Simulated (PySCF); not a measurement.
Screening by computed properties: pick the candidate that meets the target.

Each SMILES stands for a single optimised conformer of the isolated species, non-relativistic unless stated; the electronic structure was computed with PySCF and density fitting.

The conformers computed, where there is a choice (atom-mapped SMILES and torsion angles):
- `[CH3:1][NH:2][SiH2:3][SiH2:4][C:5]([CH3:6])([CH3:7])[CH:8]=[O:9]`: C1–N2–Si3–Si4 178°, N2–Si3–Si4–C5 -9°, Si3–Si4–C5–C6 -173°, Si4–C5–C8–O9 -84°
- `[CH3:1][SiH:2]([CH3:3])[P:4]([CH3:5])[CH2:6][C:7]([F:8])([F:9])[F:10]`: C1–Si2–P4–C5 -163°, Si2–P4–C6–C7 -78°, P4–C6–C7–F8 -164°
- `[CH3:1][C@:2]([F:3])([CH2:4][C:5]([F:6])([F:7])[F:8])[C:9](=[O:10])[Cl:11]`: C1–C2–C4–C5 170°, C2–C4–C5–F6 46°, C1–C2–C9–O10 76°
- `[CH3:1][Si+:2]([CH3:3])[CH2:4][C:5]([F:6])([F:7])[C:8]([F:9])([F:10])[F:11]`: C1–Si2–C4–C5 109°, Si2–C4–C5–F6 -175°, C4–C5–C8–F9 -46°
- `[CH3:1][CH:2]([CH3:3])[O:4][Si@H:5]1[CH2:6][Si@@H:7]([NH2:8])[CH2:9]1`: C1–C2–O4–Si5 -57°, C2–O4–Si5–C6 -168°, H–N8–Si7–C6 -61°, H–N8–Si7–C6 164°

Question: Wanted: HOMO energy below -8 eV (PBE0/pcSseg-1) and HOMO–LUMO gap below 6.9 eV (PBE0/pcSseg-1), at GFN2-xTB geometries. Which candidate meets both?
A. `C[C@](F)(CC(F)(F)F)C(=O)Cl`
B. `CC(C)O[Si@H]1C[Si@@H](N)C1`
C. `CN[SiH2][SiH2]C(C)(C)C=O`
D. `FC(F)(F)C(F)(F)C[Si+](C)C`
E. `C[SiH](C)P(C)CC(F)(F)F`

Answer: D. Computed values:
| species | HOMO energy | HOMO–LUMO gap |
| --- | --- | --- |
| FC(F)(F)C(F)(F)C[Si+](C)C | -14.48 eV | 6.73 eV |
| C[C@](F)(CC(F)(F)F)C(=O)Cl | -8.85 eV | 7.32 eV |
| CC(C)O[Si@H]1C[Si@@H](N)C1 | -7.02 eV | 7.75 eV |
| C[SiH](C)P(C)CC(F)(F)F | -6.77 eV | 6.99 eV |
| CN[SiH2][SiH2]C(C)(C)C=O | -6.55 eV | 5.49 eV |

Timing: 5 timed runs behind this (PBE0/pcSseg-1 NMR shielding; inputs of 16 to 24 atoms) took 66 s to 3 min of wall time each (median 2 min), on one thread of Arm Neoverse V1 or Intel Xeon at 2.7 GHz (where recorded). Some hosts were shared, so the times are rough.
